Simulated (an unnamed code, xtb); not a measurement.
GFN2-xTB against PBE0-D3(BJ) for C4H4S2 (SMILES Cc1c(S)c1=S), multiplicity 1. Each level is taken at its own relaxed geometries (xtb for GFN2-xTB; the unnamed code for the rest; where no basis is named, def2-TZVP; DFT functionals carry a dispersion term only where D3 is named).

The structure compared is the lowest at PBE0-D3(BJ) among those that both levels reach and that pass the checks made (modes over 15 cm⁻¹, clear bonding, no singlet with degenerate open orbitals and, where defined, T1 under 0.022 for singlets or 0.03 for open shells and <S²> within 0.1 of the pure value). Its geometry at PBE0-D3(BJ):

```xyz
10

C     -1.6772    -0.4303    -0.0049
C     -0.2955     0.0560    -0.0334
C      1.0178    -0.1834     0.1124
S      2.2775    -1.2624     0.4615
C      0.5910     1.1231    -0.2377
S      0.9581     2.6608    -0.5921
H     -1.7310    -1.4880     0.2523
H     -2.2552     0.1482     0.7204
H     -2.1424    -0.2713    -0.9812
H      3.2568    -0.3526     0.3029
```
Charge 0, spin multiplicity 1.

At GFN2-xTB another end (bonds 3 C–C, 4 C–H, 1 C–S, 1 S–S; Cs) lies 7.8 kcal/mol lower (xTB's electronic state there is unchecked); it is left out because the other level gives no like end that passes the checks.

```tsv
quantity	GFN2-xTB	PBE0-D3(BJ)	GFN2-xTB − PBE0-D3(BJ)
Cc1c(S)c1=S (Cs) above Cc1c(S)c1=S (Cs) [another conformation or arrangement] (kcal/mol)	2.3	1.6	+0.7
shortest C–C bond (Å)	1.359	1.343	+0.016
longest C–C bond (Å)	1.461	1.465	-0.004
mean C–H bond (Å)	1.090	1.092	-0.002
shortest S–C bond (Å)	1.604	1.620	-0.016
longest S–C bond (Å)	1.699	1.695	+0.004
mean S–H bond (Å)	1.337	1.346	-0.009
highest mode (cm⁻¹)	3027	3153	-126
harmonic zero-point energy (kcal/mol)	38.87	40.71	-1.84
```

From some starts the two end differently, for example:
- every atom displaced at random, sigma 0.45 A: GFN2-xTB gives lost C–C (bonds: 3 C–C, 3 C–H, 2 C–S, 1 H–S) (Cs minimum); PBE0-D3(BJ) gives same bonds (Cs minimum, 0.0 kcal/mol above the structure compared).

Energy differences are electronic, without zero-point terms. The ab initio and DFT runs are restricted. Only some starts were tried; other isomers or loose complexes may lie lower. Modes are matched by rank, not by symmetry. 

PBE0-D3(BJ) is itself an approximate functional, so these are differences between two approximations. Differences are taken before rounding.
Bonds are judged by distance (1.2 times the sum of covalent radii, 1.32 for bridging hydrogen, 1.5 where pieces are held stiffly; atoms across a flat four-ring of two O, N, S or halogen bridges, and doubly bridged s-block atoms, are not joined).
